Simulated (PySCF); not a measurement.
## Two-component Hartree-Fock for Mt⁷⁴⁺ (meitnerium, charge +74)

Start: [Ar] 3d10 4s2 4p5; 4p1/2 filled at m_j = -1/2, +1/2; 4p3/2 filled at m_j = -1/2, +1/2, +3/2. Calculated with PySCF 2.14 in an even-tempered Gaussian basis (15 s from 16 bohr⁻², ratio 2.8; 14 p from 21 bohr⁻², ratio 2.8; 9 d from 37 bohr⁻², ratio 2.8; 4 f from 88 bohr⁻², ratio 3): generalised Hartree-Fock with the X2C-1e Hamiltonian and a Gaussian nucleus; spin-orbit coupling (SO) screened by Boettger's factors.

```json
{"spinor shell": "1s1/2", "electrons": "2", "ε, screened SO (eV)": "-183531.9", "weight of nominal j (screened SO)": "1.000", "rms radius, screened SO (bohr)": "0.0114"}
{"spinor shell": "2s1/2", "electrons": "2", "ε, screened SO (eV)": "-41050.6", "weight of nominal j (screened SO)": "1.000", "rms radius, screened SO (bohr)": "0.0467"}
{"spinor shell": "2p1/2", "electrons": "2", "ε, screened SO (eV)": "-40003.9", "weight of nominal j (screened SO)": "1.000", "rms radius, screened SO (bohr)": "0.0383"}
{"spinor shell": "2p3/2", "electrons": "4", "ε, screened SO (eV)": "-30714.6", "weight of nominal j (screened SO)": "1.000", "rms radius, screened SO (bohr)": "0.0503"}
{"spinor shell": "3s1/2", "electrons": "2", "ε, screened SO (eV)": "-14488.6", "weight of nominal j (screened SO)": "1.000", "rms radius, screened SO (bohr)": "0.119"}
{"spinor shell": "3p1/2", "electrons": "2", "ε, screened SO (eV)": "-14021.9", "weight of nominal j (screened SO)": "1.000", "rms radius, screened SO (bohr)": "0.112"}
{"spinor shell": "3p3/2", "electrons": "4", "ε, screened SO (eV)": "-11683.8", "weight of nominal j (screened SO)": "1.000", "rms radius, screened SO (bohr)": "0.134"}
{"spinor shell": "3d3/2", "electrons": "4", "ε, screened SO (eV)": "-11011.1", "weight of nominal j (screened SO)": "1.000", "rms radius, screened SO (bohr)": "0.115"}
{"spinor shell": "3d5/2", "electrons": "6", "ε, screened SO (eV)": "-10589.3", "weight of nominal j (screened SO)": "1.000", "rms radius, screened SO (bohr)": "0.120"}
{"spinor shell": "4s1/2", "electrons": "2", "ε, screened SO (eV)": "-6916.1", "weight of nominal j (screened SO)": "1.000", "rms radius, screened SO (bohr)": "0.250"}
{"spinor shell": "4p1/2", "electrons": "2", "ε, screened SO (eV)": "-6719.1", "weight of nominal j (screened SO)": "1.000", "rms radius, screened SO (bohr)": "0.241"}
{"spinor shell": "4p3/2", "electrons": "3", "ε, screened SO (eV)": "-5926.6", "weight of nominal j (screened SO)": "1.000", "rms radius, screened SO (bohr)": "0.267"}
```

| quantity | screened SO |
| --- | --- |
| E (hartree) | -38703.56936 |
| M_J | 3/2 |
| ⟨J²⟩ | 3.750 |
| ⟨L²⟩ | 2.422 |
| ⟨S²⟩ | 1.173 |

Each row is a mean over spinors that exchange with the open shell spreads, by up to 20.695 eV (4s1/2).

Breit and QED terms are absent; they matter most for the inner s and p1/2 levels.

Densities and radii are taken from the X2C orbitals without a picture-change correction, which distorts them close to the nucleus.

Run time: the PySCF run behind this needed 11 s (wall time) on one thread of Arm Neoverse V1. The host was shared with other jobs, which can slow a run. Work shared with other runs, such as the integrals, isn't counted.
